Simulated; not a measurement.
The numbers below are computed, except where a source is named.
Valence configurations of Sg II (all share [Rn]). Level of theory: Dirac Kohn-Sham, PBEsol, spin-unpolarised, spherical densities, finite nucleus; open shells are shared between the two j in proportion to 2j + 1; Fermi nuclear charge, rms radius 5.97 fm (estimated from 0.836 A^(1/3) + 0.57 fm) (a radial shooting solver on a logarithmic mesh with Libxc functionals). Energies are relative to 5f14 6d3 7s2; eigenvalues in eV.

valence               E (eV)  e(5f5/2)  e(5f7/2)  e(6d3/2)  e(6d5/2)  e(7p1/2)
5f14 6d3 7s2           0.000   -40.464   -36.759   -12.898   -11.294         -
5f14 6d3.5 7s1.5       1.194   -39.645   -35.942   -12.390   -10.828         -
5f14 6d4 7s1           2.470   -38.860   -35.158   -11.902   -10.381         -
5f14 6d2.5 7s2 7p0.5   2.549   -42.244   -38.536   -14.185   -12.505    -9.436
5f14 6d2 7s2 7p1       5.413   -44.046   -40.335   -15.471   -13.714   -10.141
5f14 6d3 7s1 7p1       7.224   -42.284   -38.577   -14.385   -12.716    -9.689
5f13 6d4 7s2          28.650   -46.250   -42.419   -14.250   -12.433         -
5f12 6d5 7s2          61.826   -52.066   -48.108   -15.557   -13.532         -
5f12 6d5 7s1.5 7p0.5  65.735   -52.990   -49.032   -16.350   -14.296    -9.733
5f12 6d5 7s1 7p1      69.716   -53.892   -49.933   -17.118   -15.034   -10.229

NIST lists [Rn] 5f14 6d3 7s2 as the ground configuration; this level of theory agrees among the configurations tried. The energies are those of spherical spin-averaged densities, not of single terms.

Cost: 10 timed runs behind this took 0.27 to 0.3 s of wall time each (median 0.29 s), on one thread (processor not recorded).
